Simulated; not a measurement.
Values are calculated unless marked as measured or tabulated.
Neutral livermorium, 116 electrons, occupied as [Rn] 5f14 6d10 7p(up 2, down 2) 7s(up 1, down 1) (spins set by hand, not the high-spin state). Level of theory: scalar-relativistic Kohn-Sham, PBEsol, spin-polarised, spherical densities, point nucleus (a radial shooting solver on a logarithmic mesh with Libxc functionals).

Local quantities along the radius. ELF = 1/(1 + alpha^2) is the electron localisation function; alpha = (tau - tau_W)/tau_unif compares the Pauli kinetic energy density with that of the uniform gas (summed over spins); r v_xc is r times the local exchange-correlation potential of spin up (hartree bohr); s = |grad rho|/(2 (3 pi^2)^(1/3) rho^(4/3)) is the reduced gradient; -r V(r) is the screened charge that the Kohn-Sham potential of spin up presents (atomic units). tau is taken from the large components.

r (bohr)    ELF    alpha   r v_xc       s  -r V(r)
0.001131  1.000  0.01877  -0.2292  0.9470    114.9
0.001546  0.999  0.02716  -0.2673  0.8582    114.5
0.002129  0.998  0.04236  -0.3116  0.8017    113.9
0.002932  0.995  0.07211  -0.3588  0.7781    113.1
0.004037  0.982   0.1369  -0.4047  0.7852    112.1
0.00556   0.921   0.2925  -0.4437  0.8133    110.8
0.007656  0.692   0.6679  -0.4715  0.8175    109.1
0.01054   0.380    1.276  -0.4952  0.6803    106.8
0.01452   0.366    1.317  -0.5590  0.4004    104.0
0.01984   0.615   0.7916  -0.6912  0.2866    100.5
0.02732   0.760   0.5618  -0.8207  0.3666    96.02
0.03762   0.609   0.8017  -0.8759  0.4803    90.53
0.05181   0.348    1.370  -0.8985  0.3500    83.94
0.07135   0.572   0.8642   -1.094  0.1945    76.29
0.09825   0.666   0.7081   -1.237  0.3532    67.58
0.1353    0.353    1.355   -1.200  0.3352    58.05
0.1863    0.601   0.8154   -1.430  0.1786    48.17
0.2546    0.635   0.7586   -1.488  0.4284    38.71
0.3506    0.300    1.529   -1.295  0.3416    29.64
0.4828    0.639   0.7516   -1.522  0.2529    21.48
0.6648    0.506   0.9884   -1.464  0.4547    14.52
0.9156    0.474    1.054   -1.355  0.4366    9.316
1.261     0.561   0.8847   -1.294  0.5323    5.667
1.736     0.469    1.065   -1.140  0.7023    3.289
2.391     0.440    1.128  -0.9880  0.8431    1.896
3.267     0.479    1.042  -0.8619   1.107    1.163
4.499     0.361    1.332  -0.6498   1.960   0.7120
6.195     0.084    3.294  -0.4132   4.442   0.4200
8.532     0.004    16.24  -0.2446   13.57   0.2449

On this mesh the ELF has minima near r = 0.012, 0.052, 0.14, 0.35, 0.78 bohr, which separate the shells, and maxima near 0.027 (0.76), 0.084 (0.68), 0.22 (0.70), 0.48 (0.64), 1.3 (0.56), 3.3 (0.48).

Timing: the run behind this took 0.53 s of wall time on one thread of Intel Xeon Platinum 8488C. The host was shared, so the time is rough.
